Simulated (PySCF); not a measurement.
Two species compared at the same levels of theory.

First species: C₆H₈F₄.
SMILES with atom numbers: `[F:1][CH2:2]/[CH:3]=[CH:4]/[CH2:5][CH2:6][C:7]([F:8])([F:9])[F:10]` (hydrogens: H11, H12 on C2; H13 on C3; H14 on C4; H15, H16 on C5; H17, H18 on C6)

Second species: 2-chloropyrimidine, C4H3ClN2.
Structure used (GFN2-xTB), in Å, numbered top down from 1:
```xyz
10
C4H3ClN2 angstrom
Cl     3.1325   -0.3025   -0.0114
C      1.4376   -0.1383   -0.0079
N      0.9623    1.0653    0.2505
C     -0.3543    1.1898    0.2546
C     -1.1974    0.1164    0.0017
C     -0.5773   -1.0984   -0.2567
N      0.7388   -1.2281   -0.2631
H     -0.7283    2.1823    0.4686
H     -2.2689    0.2193    0.0066
H     -1.1362   -2.0011   -0.4654
```

Levels: PBE0/pcSseg-1 for dipole moment, HOMO energy, LUMO energy and HOMO–LUMO gap; GFN2-xTB for rotational constant A and rotational constant C. Geometries: GFN2-xTB. All species are isolated and taken at one optimised geometry, non-relativistic unless stated. Electronic properties by PySCF.

Dipoles, sizes and rotational constants follow the conformer. The torsions of the flexible species, by atom-mapped SMILES:
- `[F:1][CH2:2]/[CH:3]=[CH:4]/[CH2:5][CH2:6][C:7]([F:8])([F:9])[F:10]`: F1–C2–C3–C4 1°, C3–C4–C5–C6 117°, C4–C5–C6–C7 180°, C5–C6–C7–F8 60°

```json
{"property": "dipole moment", "column X": "2.34 D", "column Y": "3.73 D"}
{"property": "HOMO energy", "column X": "-7.65 eV", "column Y": "-7.77 eV"}
{"property": "LUMO energy", "column X": "0.12 eV", "column Y": "-1.63 eV"}
{"property": "HOMO–LUMO gap", "column X": "7.77 eV", "column Y": "6.14 eV"}
{"property": "rotational constant A", "column X": "3.639 GHz", "column Y": "6.190 GHz"}
{"property": "rotational constant C", "column X": "0.406 GHz", "column Y": "1.352 GHz"}
```

(1) Which column belongs to which species?

(2) How does each property change from the first species to the second?

## Answers

(1) Column X is the first species and column Y the second. The first has 18 atoms and 80 electrons, the second 10 and 58.

(2) dipole moment +1.39 D; HOMO energy -0.12 eV; LUMO energy -1.75 eV; HOMO–LUMO gap -1.63 eV; rotational constant A +2.551 GHz; rotational constant C +0.946 GHz.

On the first: The dipole matches unit charges of opposite sign 0.49 Å apart (1 e·Å = 4.8032 D).

On the second: The dipole matches unit charges of opposite sign 0.78 Å apart (1 e·Å = 4.8032 D). Point group C2v permits a dipole; with 3.73 D the species has a pure rotational spectrum.

Of two timed runs behind this (PBE0/pcSseg-1 NMR shielding; inputs of 10 to 18 atoms), the shorter needed 11 s of wall time and the longer 70 s, on one thread of Arm Neoverse N1 (where recorded). Some hosts were shared with other jobs.
